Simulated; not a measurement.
A made-up structure of CH3NSSi, closed shell:

```xyz
7
angstrom
S -1.0972 0.6561 -1.8944
C -0.2352 -0.1183 -0.6120
N 0.2269 -1.3108 -0.5426
Si 0.5759 -0.4021 0.9484
H -1.2350 1.8313 -1.2633
H -0.1919 -0.7159 2.1698
H -0.3376 0.9367 -0.6027
```

It is relaxed with PBE-D4/def2-SVP and then PBE0-D4/def2-TZVP. Atoms count as bonded within 1.22 times the sum of their covalent radii (H–H: 0.88 Å). The end point is not checked to be a true minimum.

(1) Does its bonding change? (Judge from chemistry; the calculation decides.)

## Answers

(1) Computed: Yes. Formed: none; broken: S1–H7, C2–Si4.

Where it ends: The first stage lowers the energy by 5.51 eV in 19 steps. It ends as CH₃NSSi ([SiH][N][CH][SH]):
S1  (-1.398, 0.254, -1.867)
C2  (-0.285, 0.634, -0.558)
N3  (0.143, -0.231, 0.229)
Si4  (0.888, -1.480, 1.048)
H5  (-1.486, 1.506, -2.342)
H6  (-0.147, -1.494, 2.174)
H7  (-0.009, 1.689, -0.481)
(Å)

Labels in which every atom is bracketed show which atoms are joined, not bond orders.

For scale, one of the runs: PBE0-D4/def2-TZVP relaxation, 154 basis functions, launched by `dft run in.yaml --threads 2 --pin off --events-out ev --progress --plain --max-ram 4352MiB`. Hardware: 2 CPU threads of an AMD EPYC 9B45, shared host. Wall time about 20 s.
